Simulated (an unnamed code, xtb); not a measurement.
# CFOSi+: where a starting geometry ends

The starting geometry of this gas-phase singlet has its atoms placed at random.

```json
{"atom": "C", "x (Å)": "0.9773", "y (Å)": "1.0601", "z (Å)": "1.0544"}
{"atom": "F", "x (Å)": "-0.5344", "y (Å)": "-1.0721", "z (Å)": "-0.8529"}
{"atom": "O", "x (Å)": "-0.8133", "y (Å)": "0.5396", "z (Å)": "-1.3948"}
{"atom": "Si", "x (Å)": "0.9502", "y (Å)": "-0.0515", "z (Å)": "-0.9990"}
```

Problem. One run relaxed it with r2SCAN-D4/def2-SVP. What is a likely outcome?

Solution. It loosens into FSi + CO, which stay close as a complex (formulas without charges). Distances that change by over a tenth: F2–Si4 (1.81 → 1.58 Å). Contacts that open: O3–Si4 (1.90 → 2.36 Å). Contacts that close: C1–O3 (3.08 → 1.15 Å).

The energy falls by 12.17 eV over 29 steps:

```tsv
step	E − E(last) (eV)
1	12.168
4	11.233
7	8.696
10	5.753
13	4.204
17	1.046
20	0.203
23	0.065
26	0.002
29	0.000
```

Final geometry (Å):

```yaml
atoms:
  - { symbol: C, position_ang: [0.3786, 2.1767, -0.4354] }
  - { symbol: F, position_ang: [-0.5822, -1.4177, -1.3044] }
  - { symbol: O, position_ang: [0.3604, 1.0313, -0.3623] }
  - { symbol: Si, position_ang: [0.4230, -1.3141, -0.0901] }
```

From the same start GFN2-xTB ends elsewhere, differing in C1–F2 (1.25 against 3.82 Å here), C1–O3 (3.33 against 1.15 Å here), C1–Si4 (1.87 against 3.51 Å here), F2–Si4 (2.77 against 1.58 Å here), O3–Si4 (1.48 against 2.36 Å here).

From so rough a start the end depends on the optimiser's path, so another program may land elsewhere. No frequencies were run, so the end isn't proven a minimum. Run with the unnamed code, 77 s on 1 thread of AMD EPYC 7R43 64-Core Processor (Zen 3), on a shared host.
